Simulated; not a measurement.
CH6AlNO2Si. Charge 0, multiplicity 1. The bonds changed during the relaxation, so this is another structure than the one it started from. The structure was optimised at the PBE0-D4/def2-TZVP level. It is one conformer, not always the lowest.

```xyz
12

N     0.550   -0.481   -0.852
Si    1.185    1.145   -0.295
C    -0.449    1.292    0.884
O    -0.745    2.149    1.660
Al   -1.192   -0.510    0.178
O    -0.819   -1.847    1.192
H     1.086   -1.273   -0.508
H     0.478   -0.582   -1.858
H     2.586    0.920    0.164
H     1.201    1.970   -1.537
H    -2.448   -0.497   -0.802
H    -1.433   -2.286    1.774
```

(1) What is the dipole moment at r2SCAN/def2-TZVPP? (Best estimate.)

(2) And with PBE, B3LYP, ωB97M-V? (Best estimate.)

(3) Give the Mulliken charges with r2SCAN, ωB97M-V, B3LYP in def2-TZVPP. (Best estimate.)

## Answers

(1) The program gave: 3.61 D, with components (1.96, -1.98, -2.30) D in this frame, pointing from negative to positive charge.

(2) The calculation gave: PBE 3.43 D, B3LYP 3.69 D, ωB97M-V 3.79 D.

(3) Computed: 
| atom | r2SCAN | ωB97M-V | B3LYP |
| --- | --- | --- | --- |
| N1 | -0.24 | -0.23 | -0.23 |
| Si2 | 0.28 | 0.22 | 0.27 |
| C3 | 0.02 | -0.04 | 0.00 |
| O4 | -0.24 | -0.22 | -0.22 |
| Al5 | 0.47 | 0.44 | 0.45 |
| O6 | -0.48 | -0.44 | -0.46 |
| H7 | 0.17 | 0.15 | 0.16 |
| H8 | 0.16 | 0.14 | 0.15 |
| H9 | -0.07 | -0.02 | -0.06 |
| H10 | -0.06 | -0.01 | -0.06 |
| H11 | -0.19 | -0.15 | -0.18 |
| H12 | 0.19 | 0.16 | 0.17 |

B3LYP here is the variant with VWN-RPA as its local correlation; programs differ in this.

Wall-clock times of runs on this molecule (12 atoms): PBE0-D4/def2-TZVPP single point, 3.9 s; wB97M-V/def2-TZVPP single point, 16 s; PBE0-D4/def2-TZVP relaxation, 1.8 min. They ran on 4 threads of Arm Neoverse V2. The hosts were shared, so the times are rough. The program was a development build.
